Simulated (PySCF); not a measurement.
# Telling isomers of C9H9N apart by NMR

- shielding tensors at PBE0/pcSseg-1 (GIAO)
- structure optimised with GFN2-xTB
- run in PySCF
- no solvent, non-relativistic Hamiltonian, one computed conformer, one averaged value for each set of equivalent atoms

References, each an isolated molecule treated in the same way: 1H (σ = 31.72 ppm), 13C (σ = 186.93 ppm) against TMS. Where no couplings were computed, multiplicities follow the n + 1 count of equivalent neighbours, and m marks all less simple cases (inequivalent or close neighbours, rings, F or P nearby). Shifts are as computed. Against solution values, carbons near 30 ppm lie about +3 ppm off and those near 130 ppm about +5 ppm. Of 1211 compounds with measured shifts, 218 miss one by over three times the rms of a fit or turn the order of signals round; such compounds aren't used in these exercises.

(1) Tabulate the signals of `C=C=CCc1ccccn1`, `Cc1cccc(C)c1C#N`, `C#C/C(C#N)=C/CC(=C)C` and their relative energies.

(2) What is the quickest way to tell Cc1cccc(C)c1C#N from C#C/C(C#N)=C/CC(=C)C?

(3) What is the quickest way to tell C=C=CCc1ccccn1 from Cc1cccc(C)c1C#N?

(4) What is the quickest way to tell C=C=CCc1ccccn1 from C#C/C(C#N)=C/CC(=C)C?

Results:

(1) 
| SMILES | carbon types | δC | δH | E rel. (kcal/mol) |
| --- | --- | --- | --- | --- |
| C=C=CCc1ccccn1 | 2×C 5×CH 2×CH2 | 220.6, 167.7, 154.7, 142.3, 129.2, 126.0, 97.6, 77.8, 45.1 | 8.80 (d, 1H), 7.93 (m, 1H), 7.56 (d, 1H), 7.25 (m, 1H), 5.58 (m, 1H), 5.01 (m, 2H), 3.59 (m, 2H) | 41.0 |
| Cc1cccc(C)c1C#N | 4×C 3×CH 2×CH3 | 150.7, 137.8, 132.0, 122.5, 117.2, 24.2 | 7.60 (t, 1H), 7.40 (d, 2H), 2.69 (s, 6H) | 0.0 |
| C#C/C(C#N)=C/CC(=C)C | 4×C 2×CH 2×CH2 1×CH3 | 170.5, 150.6, 120.9, 119.7, 102.3, 89.7, 82.5, 46.8, 25.1 | 6.93 (t, 1H), 5.30 (m, 1H), 5.21 (m, 1H), 3.33 (d, 2H), 2.74 (s, 1H), 1.90 (s, 3H) | 83.2 |

Energies are electronic energies at PBE0/pcSseg-1 on these geometries, without zero-point or thermal terms, each for the one conformer computed, which needn't be the lowest.

(2) Count the carbon signals: 6 against 9. The first has an aromatic CH at 132.0 ppm, the second a terminal =CH2 carbon at 120.9 ppm. Their most deshielded carbons lie at 150.7 and 170.5 ppm. In the proton spectra the most deshielded non-exchanging signals are 7.60 (t, 1H) and 6.93 (t, 1H).

(3) Count the carbon signals: 9 against 6. The first has a central carbon of an allene (C) at 220.6 ppm, the second a methyl carbon on an aromatic ring (CH3) at 24.2 ppm. Their most deshielded carbons lie at 220.6 and 150.7 ppm. In the proton spectra the most deshielded non-exchanging signals are 8.80 (d, 1H) and 7.60 (t, 1H).

(4) Both give the same number of carbon signals, but DEPT or the intensities differ. The first has a central carbon of an allene (C) at 220.6 ppm, the second a fully substituted alkene carbon (C) at 102.3 ppm. Their most deshielded carbons lie at 220.6 and 170.5 ppm. In the proton spectra the most deshielded non-exchanging signals are 8.80 (d, 1H) and 6.93 (t, 1H).

Timing: 3 timed runs behind this (PBE0/pcSseg-1 NMR shielding; inputs of 19 atoms) needed 33 to 40 s of wall time each, on one thread (processor not recorded).
